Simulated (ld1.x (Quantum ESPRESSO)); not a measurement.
**copper (Cu): PAW pseudisation with PBE, scalar-relativistic reference atom.**

ld1.x (Quantum ESPRESSO) 7.5 input, shortened:

```
&input
   title='Cu', zed=29., rel=1, dft='PBE', iswitch=3,
   config='[Ar] 3d10 4s1 4p0'
 /
 &inputp
   pseudotype=3, lpaw=.true., tm=.true., lloc=-1, rcloc=0.65,
   nlcc=.false.,
   which_augfun='PSQ', rmatch_augfun=0.55
 /
6
4S  1  0   1.00   0.00  1.35  1.60  0.0
4S  1  0   0.00   0.05  1.35  1.60  0.0
4P  2  1   0.00   0.00  3.15  4.15  0.0
4P  2  1   0.00   0.60  3.15  4.15  0.0
3D  3  2  10.00   0.00  0.60  0.75  0.0
3D  3  2   0.00   2.15  0.60  0.75  0.0
 &test
   configts(1)='3d10 4s1 4p0'
 /
```

Q: Does the generator finish with these settings?

A: No. ld1.x (Quantum ESPRESSO) 7.5 stopped with "new_paw_hamiltonian: negative rho": the spherical valence density built from the smooth waves and the augmentation charge turned negative at some radius.

Time and hardware: the run behind this lasted 0.13 s of wall time on one thread (processor not recorded).
